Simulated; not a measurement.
All-electron calculation, scalar-relativistic Kohn-Sham, LB94 model potential, spin-polarised, spherical densities, finite nucleus; open shells are filled with parallel spins first (spin-orbit coupling, left out, can overturn this in heavy ions); Fermi nuclear charge, rms radius of each element as measured or else 0.836 A^(1/3) + 0.57 fm. Program: a radial shooting solver on a logarithmic mesh with Libxc functionals. Response by self-consistent Sternheimer equations with the Hartree and adiabatic LDA kernel, the relativistic mass of each level held fixed and spin-orbit coupling left out. For heavy and open-shell atoms this level of theory can miss by tens of per cent. Rank Rb, Ra2+, Xe+, Ir2+, Lr2+ (NIST ground configurations) by static dipole polarisability, largest first.

Answer. Rb 189.3, Lr2+ 19.83, Xe+ 17.70, Ra2+ 13.64, Ir2+ 9.779 bohr^3.

Timing: 5 timed runs behind this took 0.82 to 4 s of wall time each (median 1.4 s), on one thread (processor not recorded).
